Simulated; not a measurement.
`CO[SiH](N)O[SiH3]` + `BrBBr` → `CO[SiH2]O[SiH3]` + `NB(Br)Br`  (redistribution)

Computed with an electronic-structure code on PBE0-D4/def2-TZVP structures; ΔE is electronic, products minus reactants. CBS: MP2 limit from def2 TZ/QZ plus the TZ coupled-cluster correction, frozen cores. DFT in def2-TZVPP. B3LYP here is the variant with VWN-RPA as its local correlation; programs differ in this. For Br outer-core shells are correlated without core-valence functions, which leaves a few kJ/mol of doubt a bond. Scalar relativity is left out up to krypton. One conformer a species, not always the lowest.

Question: Is it downhill or uphill in electronic energy at CCSD(T)/CBS, and by how much? (An estimate is asked.)

Answer: The calculation gave: Downhill: ΔE = -50.6 kJ/mol.

Question: What do these levels give: r2SCAN-D4, ωB97X-V, ωB97M-V, B2PLYP, PBE0, B3LYP, HF/def2-TZVPP, SCS-MP2/def2-TZVPP, HF/def2-QZVPP, MP2/def2-QZVPP, SCS-MP2/def2-QZVPP, CCSD/CBS(def2)? (Estimate.)

Answer: Computed: r2SCAN-D4 -53.4, ωB97X-V -54.9, ωB97M-V -54.7, B2PLYP -54.7, PBE0 -57.6, B3LYP -56.4, HF/def2-TZVPP -53.3, SCS-MP2/def2-TZVPP -54.5, HF/def2-QZVPP -52.5, MP2/def2-QZVPP -53.4, SCS-MP2/def2-QZVPP -53.5, CCSD/CBS(def2) -50.6 kJ/mol.

Largest T1 diagnostic among the species: 0.011.

Wall-clock times of runs on species here: PBE0-D4/def2-TZVP vibrational analysis (3 runs), 28 s to 3.3 min each. They ran on 4 threads of Arm Neoverse V1 or Intel Xeon Platinum 8259CL. Shared hosts; development build.
